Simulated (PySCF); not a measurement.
Compound: C3H10OSSi2.
SMILES with atom numbers: `[SH:1][SiH2:2][O:3][SiH2:4][CH:5]1[CH2:6][CH2:7]1` (hydrogens: H8 on S1; H9, H10 on Si2; H11, H12 on Si4; H13 on C5; H14, H15 on C6; H16, H17 on C7)

Cartesian coordinates in Å at the GFN2-xTB level; atoms count from 1:
```
atom  x, y, z in Å
S1     3.234    0.499   -1.271
Si2    2.730    0.026    0.761
O3     1.292    0.671    1.058
Si4   -0.216    1.169    0.671
C5    -1.146   -0.255   -0.128
C6    -2.052   -1.139    0.689
C7    -2.639   -0.180   -0.290
H8     4.407   -0.116   -1.282
H9     3.667    0.686    1.655
H10    2.645   -1.422    0.885
H11   -0.080    2.299   -0.247
H12   -0.756    1.535    1.978
H13   -0.625   -0.761   -0.935
H14   -2.081   -2.194    0.458
H15   -2.164   -0.925    1.742
H16   -3.147    0.692    0.094
H17   -3.079   -0.571   -1.195
```

Method: PySCF 2.14.0, density-fitted response routines, TDDFT PBE0/def2-SVPD, vertical, gas phase, core orbitals frozen in the response.

Transition dipole moments from the ground state, in atomic units and in the frame of the coordinates above (overall signs are arbitrary), for the states with f of 0.002 or more among the lowest 7:

| state | E (eV) | μx | μy | μz |
| --- | --- | --- | --- | --- |
| S2 | 6.255 | -0.226 | -0.355 | -0.150 |
| S3 | 6.552 | -0.142 | -0.285 | -0.076 |
| S5 | 7.198 | -0.158 | -0.098 | 0.155 |
| S6 | 7.205 | -0.262 | 0.004 | 0.122 |
| S7 | 7.485 | -0.110 | -0.018 | -0.225 |

Task: What oscillator strength does each state have?

Result: f = (2/3) ΔE |μ|² with ΔE in hartree (27.2114 eV).

```json
{"state": "S2", "|μ|² (au)": "0.199", "|μ| (D)": "1.14", "f": "0.031"}
{"state": "S3", "|μ|² (au)": "0.107", "|μ| (D)": "0.83", "f": "0.017"}
{"state": "S5", "|μ|² (au)": "0.058", "|μ| (D)": "0.61", "f": "0.010"}
{"state": "S6", "|μ|² (au)": "0.083", "|μ| (D)": "0.73", "f": "0.015"}
{"state": "S7", "|μ|² (au)": "0.063", "|μ| (D)": "0.64", "f": "0.012"}
```

Task: Which bond between heavy atoms lies closest to the direction of the S2 transition dipole?

Result: Si4–C5, at 6° from it; next C5–C6 at 54°.

Task: What angle do the transition dipoles of S3 and S6 make?

Result: |cos θ| = |μa·μb| / (|μa| |μb|) = 0.28, so θ ≈ 74° (taken between 0 and 90°, since the signs are arbitrary).

Task: What peak molar absorption coefficient would the strongest computed level give as a lone Gaussian band 0.5 eV wide at half height?

Result: ε(max) = 2.175×10⁸ f / FWHM, with the width in cm⁻¹. S2: 2.175×10⁸ × 0.0306 / 4033 ≈ 1600 L mol⁻¹ cm⁻¹.

One conformer stands for the species.

Time and hardware: the TDDFT PBE0/def2-SVPD run behind this (17 atoms in its input) took 80 s (wall time) on one thread (processor not recorded).
